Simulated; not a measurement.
Program: an electronic-structure code.

Input:

```yaml
crystal:
  periodic: [false, false, false]
  atoms:
    - { symbol: Al, position_ang: [-0.063369, 0.319166, 0.115931] }
    - { symbol: C, position_ang: [-0.159328, 0.609248, 2.076765] }
    - { symbol: H, position_ang: [-1.081134, 0.202265, 2.52891] }
    - { symbol: H, position_ang: [0.703065, 0.171761, 2.611533] }
    - { symbol: H, position_ang: [-0.147257, 1.692618, 2.30744] }
    - { symbol: C, position_ang: [1.689484, 0.359246, -0.83097] }
    - { symbol: H, position_ang: [1.730892, -0.505874, -1.525607] }
    - { symbol: H, position_ang: [1.683445, 1.241266, -1.507267] }
    - { symbol: C, position_ang: [2.954976, 0.390433, 0.048782] }
    - { symbol: H, position_ang: [3.885468, 0.428138, -0.549281] }
    - { symbol: H, position_ang: [2.96524, 1.269332, 0.719249] }
    - { symbol: H, position_ang: [3.024794, -0.502741, 0.696982] }
    - { symbol: C, position_ang: [-1.746764, 0.120159, -0.931614] }
    - { symbol: H, position_ang: [-2.382365, -0.638881, -0.430976] }
    - { symbol: H, position_ang: [-2.319734, 1.065066, -0.818243] }
    - { symbol: C, position_ang: [-1.601165, -0.21933, -2.427831] }
    - { symbol: H, position_ang: [-2.577855, -0.287705, -2.943822] }
    - { symbol: H, position_ang: [-1.005246, 0.541046, -2.963956] }
    - { symbol: H, position_ang: [-1.089137, -1.186891, -2.579646] }
    - { symbol: H, position_ang: [0.245499, -2.597223, 0.298081] }
    - { symbol: H, position_ang: [0.183591, -2.387999, 1.01844] }
basis:
  gaussian: { orbitals: "6-31G*" }
hamiltonian:
  xc: pbe
neb:
  order_check: false
  images: 6
  f_tol: 0.03
  max_iterations: 8
  climbing: false
  final_atoms:
    - { symbol: Al, position_ang: [0.26279988, -0.95821879, -0.50090313] }
    - { symbol: C, position_ang: [-0.18088091, -0.3756069, 2.47344053] }
    - { symbol: H, position_ang: [-1.1579308, 0.12520296, 2.41317549] }
    - { symbol: H, position_ang: [0.1234108, -0.48386443, 3.52581018] }
    - { symbol: H, position_ang: [0.5804435, 0.23439919, 1.95765229] }
    - { symbol: C, position_ang: [2.14743618, -0.32669636, -0.57706627] }
    - { symbol: H, position_ang: [2.73992551, -0.87133871, 0.18526588] }
    - { symbol: H, position_ang: [2.55469041, -0.69077642, -1.54523572] }
    - { symbol: C, position_ang: [2.38948728, 1.1907199, -0.45896364] }
    - { symbol: H, position_ang: [3.45750908, 1.45657595, -0.5731631] }
    - { symbol: H, position_ang: [1.82898413, 1.75588816, -1.22539847] }
    - { symbol: H, position_ang: [2.06619111, 1.58320849, 0.52336254] }
    - { symbol: C, position_ang: [-1.29081535, 0.19472548, -0.96598727] }
    - { symbol: H, position_ang: [-2.14995424, -0.06374381, -0.31685505] }
    - { symbol: H, position_ang: [-1.06396825, 1.25861386, -0.76253139] }
    - { symbol: C, position_ang: [-1.70771666, 0.02947753, -2.44657966] }
    - { symbol: H, position_ang: [-2.59022763, 0.6459527, -2.70261977] }
    - { symbol: H, position_ang: [-0.90012605, 0.32922167, -3.13981072] }
    - { symbol: H, position_ang: [-1.96958719, -1.01738107, -2.68668386] }
    - { symbol: H, position_ang: [0.00946787, -2.54467559, -0.30209232] }
    - { symbol: H, position_ang: [-0.25603867, -1.38858379, 2.03808348] }
  initial_path:
    images:
      - { positions_ang: [[-0.063369, 0.319166, 0.115931], [-0.159328, 0.609248, 2.076765], [-1.081134, 0.202265, 2.52891], [0.703065, 0.171761, 2.611533], [-0.147257, 1.692618, 2.30744], [1.689484, 0.359246, -0.83097], [1.730892, -0.505874, -1.525607], [1.683445, 1.241266, -1.507267], [2.954976, 0.390433, 0.048782], [3.885468, 0.428138, -0.549281], [2.96524, 1.269332, 0.719249], [3.024794, -0.502741, 0.696982], [-1.746764, 0.120159, -0.931614], [-2.382365, -0.638881, -0.430976], [-2.319734, 1.065066, -0.818243], [-1.601165, -0.21933, -2.427831], [-2.577855, -0.287705, -2.943822], [-1.005246, 0.541046, -2.963956], [-1.089137, -1.186891, -2.579646], [0.245499, -2.597223, 0.298081], [0.183591, -2.387999, 1.01844]] }
      - { positions_ang: [[-0.04568223, 0.23079121, 0.08239137], [-0.11815888, 0.45692105, 2.14556223], [-1.06391991, 0.08453927, 2.57505235], [0.71390578, -0.05838172, 2.64051856], [-0.04016322, 1.52431695, 2.40825783], [1.69540633, 0.24524382, -0.87220577], [1.815617, -0.67404249, -1.40787737], [1.65560772, 1.01284709, -1.63879241], [2.9016992, 0.48078084, -0.01643838], [3.82795795, 0.32971888, -0.42238154], [2.97856474, 1.38133592, 0.31637089], [2.84158201, -0.09599146, 0.73762758], [-1.733817, 0.08674648, -0.95023346], [-2.35164275, -0.71726653, -0.52061385], [-2.31300096, 1.01756656, -0.79027906], [-1.54812515, -0.14904552, -2.44544775], [-2.5077489, -0.27902808, -2.97326132], [-1.03275753, 0.68582656, -2.91442933], [-0.95042547, -1.04589122, -2.62049227], [0.09951125, -2.34617227, 0.39380103], [0.06869, -2.08771535, 1.18577068]] }
      - { positions_ang: [[-0.02799546, 0.14241642, 0.04885174], [-0.07698976, 0.30459409, 2.21435947], [-1.04670582, -0.03318645, 2.6211947], [0.72474655, -0.28852444, 2.66950412], [0.06693056, 1.35601589, 2.50907566], [1.70132867, 0.13124165, -0.91344155], [1.900342, -0.84221098, -1.29014773], [1.62777044, 0.78442818, -1.77031781], [2.8484224, 0.57112867, -0.08165876], [3.77044791, 0.23129975, -0.29548208], [2.99188947, 1.49333985, -0.08650722], [2.65837003, 0.31075807, 0.77827316], [-1.72087, 0.05333397, -0.96885292], [-2.3209205, -0.79565206, -0.61025171], [-2.30626791, 0.97006711, -0.76231512], [-1.49508529, -0.07876104, -2.46306451], [-2.4376428, -0.27035115, -3.00270065], [-1.06026906, 0.83060713, -2.86490267], [-0.81171394, -0.90489145, -2.66133854], [-0.0464765, -2.09512153, 0.48952105], [-0.046211, -1.78743169, 1.35310136]] }
      - { positions_ang: [[-0.01030869, 0.05404163, 0.01531211], [-0.03582064, 0.15226714, 2.2831567], [-1.02949173, -0.15091218, 2.66733705], [0.73558733, -0.51866716, 2.69848968], [0.17402435, 1.18771484, 2.60989349], [1.707251, 0.01723947, -0.95467732], [1.985067, -1.01037946, -1.1724181], [1.59993316, 0.55600926, -1.90184322], [2.79514561, 0.66147651, -0.14687915], [3.71293786, 0.13288063, -0.16858261], [3.00521421, 1.60534377, -0.48938533], [2.47515804, 0.71750761, 0.81891873], [-1.70792299, 0.01992145, -0.98747238], [-2.29019825, -0.87403759, -0.69988956], [-2.29953487, 0.92256767, -0.73435119], [-1.44204544, -0.00847655, -2.48068126], [-2.3675367, -0.26167423, -3.03213997], [-1.0877806, 0.97538769, -2.815376], [-0.67300241, -0.76389167, -2.70218481], [-0.19246425, -1.8440708, 0.58524108], [-0.161112, -1.48714804, 1.52043204]] }
      - { positions_ang: [[0.03628687, -0.12844191, -0.07280705], [-0.03889962, 0.01157358, 2.33982463], [-1.0404627, -0.16192104, 2.65080355], [0.65277958, -0.61232793, 2.82910071], [0.27798156, 0.97939786, 2.55992382], [1.77267274, -0.08075229, -0.91840536], [2.12921465, -1.06258871, -0.92800768], [1.72439679, 0.2800032, -1.90726732], [2.7143615, 0.77580321, -0.21941424], [3.65180087, 0.27980033, -0.17199434], [2.84289194, 1.6748518, -0.76719211], [2.33821477, 1.01550039, 0.79411595], [-1.64278747, 0.03057381, -0.99238285], [-2.25699671, -0.79187514, -0.68358657], [-2.12013976, 0.95021736, -0.72639238], [-1.4572671, 0.02706738, -2.48335964], [-2.36930422, -0.12829456, -2.99768251], [-1.07276346, 0.94512707, -2.8404981], [-0.79878101, -0.73967597, -2.71747594], [-0.22618299, -1.83656402, 0.49950203], [-0.22391623, -1.34437444, 1.6660954]] }
      - { positions_ang: [[0.1117912, -0.4050342, -0.21550574], [-0.08622672, -0.11748658, 2.38436327], [-1.07961874, -0.06621304, 2.5715942], [0.47632332, -0.56950676, 3.0613372], [0.37880221, 0.73106497, 2.35916664], [1.89759389, -0.16273365, -0.80462566], [2.33278493, -0.99883871, -0.5569165], [2.00116133, -0.04359, -1.78659012], [2.6060701, 0.91410877, -0.29926404], [3.58703694, 0.67205887, -0.30571726], [2.50492267, 1.70186392, -0.91992757], [2.24754021, 1.20473643, 0.70386482], [-1.52546343, 0.08529103, -0.98358432], [-2.22131588, -0.5491647, -0.56134273], [-1.76808259, 1.05301619, -0.73843872], [-1.54075029, 0.02787076, -2.47109965], [-2.44294536, 0.12978786, -2.89932827], [-1.01521766, 0.73982527, -2.94026898], [-1.18904973, -0.83224433, -2.70721191], [-0.1476327, -2.07260121, 0.23230392], [-0.23462371, -1.35911089, 1.79009142]] }
      - { positions_ang: [[0.18729554, -0.6816265, -0.35820443], [-0.13355382, -0.24654674, 2.4289019], [-1.11877477, 0.02949496, 2.49238484], [0.29986706, -0.5266856, 3.29357369], [0.47962285, 0.48273208, 2.15840947], [2.02251504, -0.244715, -0.69084597], [2.53635522, -0.93508871, -0.18582531], [2.27792587, -0.36718321, -1.66591292], [2.49777869, 1.05241433, -0.37911384], [3.52227301, 1.06431741, -0.43944018], [2.1669534, 1.72887604, -1.07266302], [2.15686566, 1.39397246, 0.61361368], [-1.40813939, 0.14000825, -0.97478579], [-2.18563506, -0.30645425, -0.43909889], [-1.41602542, 1.15581502, -0.75048506], [-1.62423348, 0.02867414, -2.45883965], [-2.5165865, 0.38787028, -2.80097402], [-0.95767186, 0.53452347, -3.04003985], [-1.57931846, -0.9248127, -2.69694789], [-0.06908242, -2.3086384, -0.0348942], [-0.24533119, -1.37384734, 1.91408745]] }
      - { positions_ang: [[0.26279988, -0.95821879, -0.50090313], [-0.18088091, -0.3756069, 2.47344053], [-1.1579308, 0.12520296, 2.41317549], [0.1234108, -0.48386443, 3.52581018], [0.5804435, 0.23439919, 1.95765229], [2.14743618, -0.32669636, -0.57706627], [2.73992551, -0.87133871, 0.18526588], [2.55469041, -0.69077642, -1.54523572], [2.38948728, 1.1907199, -0.45896364], [3.45750908, 1.45657595, -0.5731631], [1.82898413, 1.75588816, -1.22539847], [2.06619111, 1.58320849, 0.52336254], [-1.29081535, 0.19472548, -0.96598727], [-2.14995424, -0.06374381, -0.31685505], [-1.06396825, 1.25861386, -0.76253139], [-1.70771666, 0.02947753, -2.44657966], [-2.59022763, 0.6459527, -2.70261977], [-0.90012605, 0.32922167, -3.13981072], [-1.96958719, -1.01738107, -2.68668386], [0.00946787, -2.54467559, -0.30209232], [-0.25603867, -1.38858379, 2.03808348]] }
  n_images: 5
```

Launched with:

```bash
$ dft run input.yaml --threads 4 --pin off --max-ram 5120MiB --backend cpu --events-out ev --progress --plain --runs-dir out
```

What does the program answer?

The program refused the input.

```
Error: YAML parse error: error: line 67 column 3: unknown field `n_images`, expected one of images, spring, climbing, order_check, relax_end_points, f_tol, exx_force_gate, max_iterations, max_displacement, density_extrapolation, optimiser, initial_path, freeze_fraction, magnetization_jump, magnetization_bend, levels_near_fermi, parallel_images, constraints, final_atoms
  --> <input>:67:3
   |
65 |       - { positions_ang: [[0.18729554, -0.6816265, -0.35820443], [-…
66 |       - { positions_ang: [[0.26279988, -0.95821879, -0.50090313], […
67 |   n_images: 5
   |   ^ unknown field `n_images`, expected one of images, spring, climbing, order_check, relax_end_points, f_tol, exx_force_gate, max_iterations, max_displacement, density_extrapolation, optimiser, initial_path, freeze_fraction, magnetization_jump, magnetization_bend, levels_near_fermi, parallel_images, constraints, final_atoms
```

Time and hardware: the PBE/6-31G* path search behind this (21 atoms in its input) lasted 0.02 s of wall time on 4 threads of Arm Neoverse V2. The host was shared with other jobs. The program was a development build.
